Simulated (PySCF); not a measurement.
# Distorted geometries of [Ta(P5)(CO)2]2+

[Ta(P5)(CO)2]2+ (singlet). PySCF 2.14.0, RKS r2SCAN, Ta def2-SVP with ECP60, P def2-SVP, C def2-SVP, O def2-SVP; non-relativistic Hamiltonian with scalar-relativistic core potentials where named; density fitting; no spin-orbit coupling. Relaxed geometry:

```xyz
10

Ta    0.0000   -0.1093   -0.0554
P     0.0000    1.8749    1.2202
P    -1.8802    0.6298    1.7806
P    -1.8214   -1.2839    1.0159
P     1.8214   -1.2839    1.0159
P     1.8802    0.6298    1.7806
C     1.4554   -0.1221   -1.9034
O     2.2038   -0.1066   -2.7398
C    -1.4554   -0.1221   -1.9034
O    -2.2038   -0.1066   -2.7398
```

Question: Order these distorted geometries by energy above the relaxed one, lowest first.
A.
```xyz
10

Ta   -0.0957   -0.1876   -0.0803
P    -0.0215    1.8584    1.3096
P    -1.9022    0.6652    1.8310
P    -1.8129   -1.2398    0.9919
P     1.9076   -1.1561    0.9344
P     1.8565    0.6221    1.7424
C     1.5323   -0.0234   -2.0194
O     2.0563   -0.2686   -2.6703
C    -1.3526   -0.0998   -1.8433
O    -2.1678   -0.1703   -2.7246
```
B.
```xyz
10

Ta   -0.0999   -0.0282   -0.1083
P    -0.0400    1.6979    1.3908
P    -1.8342    0.6182    1.7960
P    -1.8522   -1.3245    1.0742
P     1.8773   -1.4309    0.8779
P     1.8506    0.8473    1.7955
C     1.6785   -0.0135   -1.8825
O     2.1575   -0.1636   -2.6802
C    -1.3843   -0.0233   -2.0583
O    -2.3532   -0.1795   -2.7335
```
C.
```xyz
10

Ta   -0.1170   -0.0013   -0.1395
P     0.0452    1.7682    1.1500
P    -1.8330    0.6778    1.7907
P    -1.8289   -1.2544    1.0133
P     1.8407   -1.2662    1.0810
P     1.8217    0.6058    1.7963
C     1.5404   -0.1368   -1.8593
O     2.2361   -0.0568   -2.6844
C    -1.4818   -0.1569   -1.8908
O    -2.2234   -0.1796   -2.7858
```

Answer: C (0.87 eV), B (5.37 eV), A (9.07 eV).

Question: Which forces (eV/Å) act in the one that lies 0.87 eV up?

Answer: 
```
Ta   1.67 -4.17 -0.31
P   -0.72  3.83  1.28
P   -0.41 -0.24  0.30
P    0.02  0.30 -0.29
P   -0.92 -0.20 -0.76
P    1.06  0.13  0.55
C   -4.36 -0.15  4.42
O    4.14  0.27 -4.62
C   -3.22  0.30 -3.93
O    2.75 -0.07  3.39
```
Forces carry noise of the integration grid, about 0.01 to 0.03 eV/Å.

On relaxing from the template, bonds within or between ligands changed, so the formula names the start rather than the bonding at the end. No frequency check is given that shows the relaxed geometry to be a minimum.

Cost: 4 timed runs behind this (inputs of 10 atoms) needed 12 s to 6.1 min of wall time each, on 4 threads of Arm Neoverse V1. The hosts were shared with other jobs, which can slow a run.
